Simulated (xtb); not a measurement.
C₂H₅FO₂Si, SMILES FC1([SiH3])OCO1. All values are semi-empirical tight-binding results from xtb (GFN2-xTB unless named), good for trends rather than for accurate numbers. The structure is a stationary point at GFN2-xTB. This is a generated structure with no PubChem entry under its InChIKey; it may be hypothetical.

| Item | Value |
|---|---|
| point group as xtb finds it | Cs |
| orbital gap | 5.18 eV |
| dipole moment | 2.47 D |
| zero-point energy | 41.9 kcal/mol |
| G − E(el) at 298.15 K (modified RRHO) | 22.2 kcal/mol |
| static polarisability (D4 model) | 60.9 bohr³ |
| solvation energy, GFN2-xTB/ALPB(water) | -2.7 kcal/mol |
| solvation energy, GFN2-xTB/ALPB(ch2cl2) | -5.2 kcal/mol |
